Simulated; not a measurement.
Reactions of AlH₅OSeSi (`[OH][AlH][SiH2][SeH]`).

Calculated with an electronic-structure code (gas phase, PBE0-D4/def2-TZVP geometries, no zero-point term in ΔE). CCSD(T)/CBS is the MP2 limit (def2-TZVPP, def2-QZVPP) plus CCSD(T) − MP2 in def2-TZVPP, frozen cores. This one scheme is used for every species. Functionals use def2-TZVPP. def2 core potentials past Kr. For Ge, Se, Sn, Te outer-core shells are correlated without core-valence functions, which leaves a few kJ/mol of doubt a bond. Scalar relativity is left out up to krypton. One conformer a species, not always the lowest.

| reaction | PBE0-D4 (kcal/mol) | B2PLYP (kcal/mol) | r2SCAN-D4 (kcal/mol) | CCSD(T)/CBS(def2) (kcal/mol) |
| --- | --- | --- | --- | --- |
| `[OH][AlH][SiH2][SeH]` + `C[SiH2]C#N` → `C[SiH2][SiH2][SeH]` + `N#[C][AlH][OH]` | -4.6 | -5.1 | -5.2 | -5.3 |
| `[OH][AlH][SiH2][SeH]` + ethylene → `C=[CH][AlH][OH]` + `[SiH3][SeH]` | 2.7 | -0.7 | 0.8 | 0.5 |
| `[OH][AlH][SiH2][SeH]` + `O=[CH][GeH3]` → `O=[CH][GeH2][SeH]` + `[OH][AlH][SiH3]` | 0.4 | -0.7 | 0.2 | 0.6 |
| `[OH][AlH][SiH2][SeH]` + `CC(C)O[SiH3]` → `[CH3][AlH][SiH2][SeH]` + `CC(O)O[SiH3]` | 35.7 | 38.1 | 36.8 | 38.7 |
| `[OH][AlH][SiH2][SeH]` + `[F][GeH]([F])[F]` → `[F][Ge]([F])([F])[SeH]` + `[OH][AlH][SiH3]` | 2.3 | 1.5 | 1.7 | 2.8 |
| `[OH][AlH][SiH2][SeH]` + HCl → `Cl[SiH2][SeH]` + `[OH][AlH2]` | -16.9 | -20.7 | -19.0 | -19.5 |
| `[OH][AlH][SiH2][SeH]` + `N[SiH2][SiH3]` → `N[SiH2][SiH2][SeH]` + `[OH][AlH][SiH3]` | -0.7 | -0.6 | -0.6 | -0.7 |
| `[OH][AlH][SiH2][SeH]` + `SC#C[TeH]` → `[OH][AlH][C]#CS` + `[SeH][SiH2][TeH]` | -32.3 | -34.5 | -34.3 | -34.8 |
| `[OH][AlH][SiH2][SeH]` + `[PH2][SnH2][SH]` → `[OH][AlH][SiH2]P` + `[SH][SnH2][SeH]` | -0.6 | -0.7 | -1.0 | -0.5 |
| `[OH][AlH][SiH2][SeH]` + PH₃ → `P[SiH2][SeH]` + `[OH][AlH2]` | -2.1 | -3.1 | -2.9 | -3.1 |

Largest T1 diagnostic: 0.014, for `[OH][AlH][SiH2]P`.

Wall times of runs on species here (2 to 15 atoms): PBE0-D4/def2-TZVPP single point (28 runs), 0.2 to 12 s each on 2 to 4 threads; CCSD(T)/def2-QZVPP single point (5 runs), 0.95 to 30 s each on 2 threads, plus one NVIDIA H100 GPU for 2 of the runs; PBE0-D4/def2-TZVP relaxation (28 runs), 0.65 s to 3.4 min each on 2 to 4 threads; PBE0-D4/def2-TZVP vibrational analysis (23 runs), 1.5 s to 6.6 min each on 2 to 4 threads. They ran on various AMD EPYC, Arm Neoverse and Intel Xeon processors (where recorded). Some hosts and some GPUs were shared with other jobs. The program was a development build.
